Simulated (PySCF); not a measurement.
C₅H₁₂Se.
Z-matrix (Å and degrees, GFN2-xTB geometry), rows numbered from 1:
```
C 
Se  1  1.9534
C   2  2.0308  1  101.54
C   3  1.5201  2  109.21  1   -64.04
C   3  1.5235  2  104.89  1   177.15
C   3  1.5199  2  109.41  1    58.19
H   1  1.0870  2  106.23  3   177.07
H   1  1.0869  2  110.05  3   -64.28
H   1  1.0867  2  110.00  3    58.48
H   4  1.0893  3  109.77  2  -175.70
H   4  1.0883  3  111.28  2    64.87
H   4  1.0883  3  110.59  2   -56.09
H   5  1.0891  3  110.09  2   179.42
H   5  1.0894  3  110.59  2    59.41
H   5  1.0891  3  110.53  2   -60.58
H   6  1.0895  3  109.70  2   174.67
H   6  1.0881  3  111.21  2   -65.92
H   6  1.0884  3  110.63  2    55.07
```

A PySCF run (density fitting, gas phase, GFN2-xTB geometry) gave HOMO -8.22 eV, LUMO 2.02 eV, dipole 1.78 D and E = -2580.838 Eh.

**Question.** Which of these levels was it?
A. wB97X/aug-cc-pVDZ
B. PBE0/pcSseg-1
C. wB97X/ANO-RCC-VDZP
D. PBE0/def2-SVPD

**Answer.** C. It is wB97X/ANO-RCC-VDZP. All candidates on this geometry:

```
                                         level and settings                    kind  basis functions  SCF cycles      E (Eh)  HOMO (eV)  LUMO (eV)  dipole (D)
                                             PBE0/def2-SVPD           global hybrid              237          11  -2598.3612      -5.94       0.25        1.70
                                              PBE0/pcSseg-1           global hybrid              186          12  -2598.5001      -5.90       0.61        1.63
                                          wB97X/aug-cc-pVDZ  range-separated hybrid              259          12  -2599.2878      -8.24       1.14        1.74
wB97X/ANO-RCC-VDZP, grid level 1, energy threshold 1e-08 Eh  range-separated hybrid              157           9  -2580.8383      -8.22       2.02        1.78
```

The nearest other candidate, by the summed differences of HOMO and LUMO, is wB97X/aug-cc-pVDZ: its HOMO differs by -0.02 eV and its LUMO by -0.88 eV. Cycle counts include a coarse-grid stage where the run had one. ANO-RCC sets were contracted for a scalar-relativistic Hamiltonian, but ran non-relativistically here.

Timing: 4 timed runs behind this (inputs of 18 atoms) took 26 s to 2 min of wall time each, on one thread of Arm Neoverse V2. Among them: PBE0/pcSseg-1 NMR shielding, 28 s; TDDFT PBE0/def2-SVPD, 45 s; wB97X/aug-cc-pVDZ indirect spin-spin coupling, 2 min. The times give a sense of scale, and aren't a controlled comparison. The hosts were shared with other jobs.
